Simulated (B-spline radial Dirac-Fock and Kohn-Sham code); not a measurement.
# Form factor and incoherent scattering function of Be⁺

System: Be⁺ in the configuration 1s2 2p1 (not the ground configuration).

Input file task.json (cfg lists n, l and occupation; rrms is the nuclear radius in fm):

```json
{"items": [{
  "Z": 4,
  "q": 1,
  "cfg": [[1, 0, 2], [2, 1, 1]],
  "A": 9,
  "rrms": 2.519,
  "do": ["scatter"],
  "s": [0.0, 0.09, 0.11, 0.13, 0.15, 0.18, 0.22, 0.26, 0.31, 0.37, 0.44, 0.52, 0.62, 0.74, 0.88, 1.04, 1.24, 1.48, 1.76, 2.09, 2.49, 2.96, 3.52],
  "pz": [0, 0.1, 0.15, 0.21, 0.31, 0.45, 0.65, 0.95, 1.4, 2.0, 2.9, 4.3, 6.2, 9.1, 13.0, 19.0, 28.0, 41.0, 59.0, 86.0, 130.0],
  "hv_scatter": [1000, 2000, 8047.8, 10000, 20000, 30000, 100000, 500000]
}]}
```

Command: `python xray_run.py task.json out`

The computed values come from an atomic code on a B-spline grid: relativistic Hartree-Fock (Dirac-Fock) wave functions, averaged over the configuration. f₀ is the Fourier transform of the spherical electron density, S the Waller-Hartree incoherent function, and s = sin θ/λ. The electron scattering factor follows from the Mott-Bethe formula f_e = 0.023934 Å⁻¹·(Z − f₀)/s².

```csv
s (Å⁻¹),f₀,S,f_e (Å)
0,3.000,0.000,–
0.09,2.646,0.597,4.000
0.11,2.518,0.764,2.932
0.13,2.391,0.905,2.278
0.15,2.274,1.018,1.836
0.18,2.120,1.146,1.388
0.22,1.959,1.275,1.009
0.26,1.838,1.387,0.766
0.31,1.719,1.528,0.568
0.37,1.598,1.701,0.420
0.44,1.465,1.902,0.313
0.52,1.316,2.116,0.238
0.62,1.136,2.344,0.178
0.74,0.937,2.555,0.134
0.88,0.739,2.724,0.101
1.04,0.559,2.843,0.076
1.24,0.394,2.922,0.056
1.48,0.262,2.966,0.041
1.76,0.167,2.986,0.030
2.09,0.102,2.995,0.021
2.49,0.059,2.998,0.015
2.96,0.033,2.999,0.011
3.52,0.018,3.000,0.008
```

f₀ starts at the number of electrons, 3, and has fallen to half at s ≈ 0.42 Å⁻¹. The sum of ⟨r²⟩ over the electrons is 7.271 bohr². For an ion f_e diverges as s goes to zero, because of the net charge.
